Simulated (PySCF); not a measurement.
Record of a relaxation.

Compound: C4H9NO2.
Bonds: C1–C2, C2–C3, C2–C4, C2–N5, N5–O6 (double), N5–O7. Hydrogens: H8, H9, H10 on C1; H11, H12, H13 on C3; H14, H15, H16 on C4.
Bond orders are those of one Lewis drawing.

Computed by this run: PySCF, PBE0-D3(BJ)/def2-SVP geometry optimisation, gas phase; density fitting, grid level 1; the optimiser is geomeTRIC in internal coordinates, started from a GFN2-xTB structure with every atom displaced at random (about 0.01 Å). 4 of its 7 geometries are shown. The frame can shift and turn from step to step; on so coarse a grid that alone can change the energy by a few meV, and forces under 0.02 eV/Å are noise.

Step 0: E = -9858.5533 eV, largest atomic force 2.758 eV/Å
```
atom  x, y, z in Å  |  force x, y, z in eV/Å
C1     -0.806   -0.664   -1.077   -1.051   1.285   0.234
C2     -0.035    0.020    0.039    0.977  -0.725  -0.255
C3      1.096    0.859   -0.531    0.276   0.241   1.236
C4      0.491   -0.986    1.060   -2.547   0.738   0.758
N5     -0.971    0.980    0.698   -0.289   0.091   1.121
O6     -1.211    0.842    1.878    0.054  -0.120  -0.107
O7     -1.420    1.859    0.014   -0.320   0.501  -0.564
H8     -0.161   -1.283   -1.666    0.575  -0.715  -0.437
H9     -1.641   -1.231   -0.655   -0.065  -0.342  -0.032
H10    -1.247    0.116   -1.731    0.176  -0.273   0.096
H11     0.719    1.631   -1.173   -0.365   0.658  -0.558
H12     1.683    1.337    0.287   -0.232  -0.172  -0.321
H13     1.765    0.238   -1.098    0.552  -0.568  -0.424
H14     1.117   -1.689    0.593    1.260  -1.069  -0.839
H15    -0.381   -1.551    1.490    0.658   0.369  -0.198
H16     0.983   -0.479    1.883    0.340   0.101   0.289
```

Step 2: E = -9858.7068 eV, largest atomic force 0.256 eV/Å
```
atom  x, y, z in Å  |  force x, y, z in eV/Å
C1     -0.806   -0.901   -1.160    0.024   0.008  -0.030
C2     -0.003   -0.250   -0.040   -0.091  -0.001   0.124
C3      1.137    0.598   -0.588    0.011   0.027  -0.034
C4      0.479   -1.264    0.979    0.039  -0.066  -0.032
N5     -0.969    0.732    0.654   -0.038   0.182  -0.039
O6     -1.226    0.584    1.823    0.134  -0.216   0.031
O7     -1.415    1.616   -0.040   -0.010   0.016  -0.119
H8     -0.150   -1.568   -1.738   -0.010  -0.003   0.024
H9     -1.637   -1.498   -0.756   -0.008   0.001   0.000
H10    -1.214   -0.137   -1.837    0.002  -0.005   0.018
H11     0.751    1.373   -1.264    0.002  -0.011   0.007
H12     1.695    1.085    0.225   -0.004  -0.003  -0.001
H13     1.832   -0.044   -1.148    0.003  -0.006   0.021
H14     1.139   -1.987    0.474   -0.034   0.056   0.033
H15    -0.360   -1.814    1.427   -0.006   0.008  -0.006
H16     1.043   -0.784    1.790   -0.013   0.013   0.005
```

Step 4: E = -9858.7103 eV, largest atomic force 0.070 eV/Å
```
atom  x, y, z in Å  |  force x, y, z in eV/Å
C1     -0.806   -0.900   -1.160   -0.007   0.006  -0.004
C2     -0.005   -0.247   -0.040   -0.014   0.030   0.021
C3      1.137    0.599   -0.590    0.005  -0.005  -0.005
C4      0.477   -1.261    0.979    0.010  -0.006  -0.005
N5     -0.967    0.733    0.652   -0.009  -0.063  -0.031
O6     -1.211    0.567    1.823    0.008   0.028  -0.002
O7     -1.425    1.612   -0.040    0.002   0.020   0.022
H8     -0.152   -1.573   -1.732    0.003  -0.007   0.003
H9     -1.640   -1.492   -0.756   -0.003   0.004  -0.001
H10    -1.210   -0.137   -1.839    0.002  -0.003  -0.002
H11     0.754    1.370   -1.271   -0.001  -0.001  -0.004
H12     1.693    1.089    0.224   -0.002   0.004   0.001
H13     1.836   -0.047   -1.141    0.004  -0.002   0.005
H14     1.143   -1.977    0.477    0.012  -0.003  -0.002
H15    -0.362   -1.814    1.422    0.000  -0.004  -0.002
H16     1.034   -0.778    1.793   -0.009   0.001   0.006
```

Step 6: E = -9858.7108 eV, largest atomic force 0.024 eV/Å
```
atom  x, y, z in Å  |  force x, y, z in eV/Å
C1     -0.807   -0.900   -1.161   -0.004   0.003   0.004
C2     -0.006   -0.247   -0.040   -0.005  -0.003  -0.002
C3      1.136    0.599   -0.590   -0.001  -0.001   0.001
C4      0.478   -1.261    0.979   -0.003   0.005  -0.002
N5     -0.967    0.732    0.652    0.007   0.017   0.016
O6     -1.205    0.572    1.825    0.005  -0.015   0.007
O7     -1.427    1.612   -0.038   -0.001  -0.006  -0.020
H8     -0.153   -1.579   -1.728    0.000  -0.002   0.002
H9     -1.644   -1.489   -0.757   -0.001   0.003   0.000
H10    -1.207   -0.139   -1.844    0.004   0.000  -0.003
H11     0.754    1.367   -1.276    0.001  -0.001  -0.003
H12     1.687    1.094    0.224   -0.003   0.003  -0.001
H13     1.838   -0.048   -1.135    0.001   0.000   0.002
H14     1.152   -1.971    0.477    0.004   0.001  -0.001
H15    -0.359   -1.821    1.415    0.001  -0.004  -0.003
H16     1.026   -0.777    1.797   -0.004   0.001   0.002
```

**Question.** Summarise the path.

**Answer.** The energy falls by 15.19 kJ/mol from step 0 to step 6; nine tenths of that is first reached at step 1. It falls at every step. The largest force goes from 2.758 to 0.024 eV/Å. Among the bonds C4–H14 changes most, from 1.051 to 1.100 Å; the atoms move by 0.035 Å rms after alignment.

**Question.** Follow the three bonds and two angles with the largest change from start to end.

**Answer.** 
```
step  E above end (kJ/mol)  largest force (eV/Å)  C4–H14 (Å)  C2–N5 (Å)  C1–H8 (Å)  H14–C4–H16 (°)  H8–C1–H9 (°)
   0                 15.19                 2.758       1.051      1.493      1.070           112.3         111.9
   1                  0.66                 0.528       1.112      1.542      1.105           108.6         108.5
   2                  0.38                 0.256       1.102      1.542      1.100           108.5         108.3
   3                  0.31                 0.249       1.094      1.539      1.096           108.4         108.0
   4                  0.05                 0.070       1.100      1.538      1.099           108.5         108.2
   5                  0.03                 0.073       1.100      1.537      1.100           108.6         108.2
   6                  0.00                 0.024       1.100      1.537      1.100           108.6         108.2
```

What follows is the cost of the whole optimisation. Time: 39 s wall; peak memory 0.59 GiB. Hardware: an Intel Xeon 6975P-C with one thread, no GPU (shared host).
